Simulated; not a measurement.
Input (HF/aug-cc-pVQZ):

Input:
```yaml
crystal:
  periodic: [false, false, false]
  atoms:
    - {symbol: Se, position_ang: [0.00000000, -0.00000000, -0.00000000]}
    - {symbol: H, position_ang: [1.56119827, 0.00419942, 0.00096520]}
    - {symbol: H, position_ang: [-1.56119827, -0.00419942, -0.00096520]}
    - {symbol: H, position_ang: [-0.00420244, 1.56119085, 0.00490646]}
    - {symbol: H, position_ang: [0.00420244, -1.56119085, -0.00490646]}
    - {symbol: H, position_ang: [-0.00095200, -0.00490904, 1.56119621]}
    - {symbol: H, position_ang: [0.00095200, 0.00490904, -1.56119621]}
basis:
  gaussian:
    orbitals: aug-cc-pVQZ
hamiltonian:
  xc: hf
total_charge: -1
magnetization: {spin_polarized: true, initial_magnetization: 1}
```

End of the output:

```
integrals: 0.29 GiB planned
1051 factors; their error is unknown
mean field: 1.62 GiB planned
mean field evaluation 1: about -65387.5870 eV, gradient 2.2e1 eV
mean field evaluation 2: about -65389.9886 eV, gradient 1.4e1 eV
mean field evaluation 4: about -65390.7100 eV, gradient 9.3e-1 eV
mean field evaluation 8: about -65390.7326 eV, gradient 5.4e-2 eV
mean field evaluation 16: about -65390.9290 eV, gradient 2.6e0 eV
mean field evaluation 32: about -65390.5827 eV, gradient 1.4e0 eV
mean field -65391.41921193 eV, -2403.0903321424 hartree, gradient 2.3e-5 eV, S^2 0.752394; 2 other end points of the search recorded, 0 dependent functions left out
reference -65391.41921193 eV, -2403.0903321424 hartree; 21, 20 occupied and 348, 349 virtual orbitals, 1051 factors
Total energy: -65391.41921193 eV, -2403.0903321424 hartree
```

This state (charge -1, doublet) is run at the relaxed geometry of the species with charge 0 and multiplicity 1.
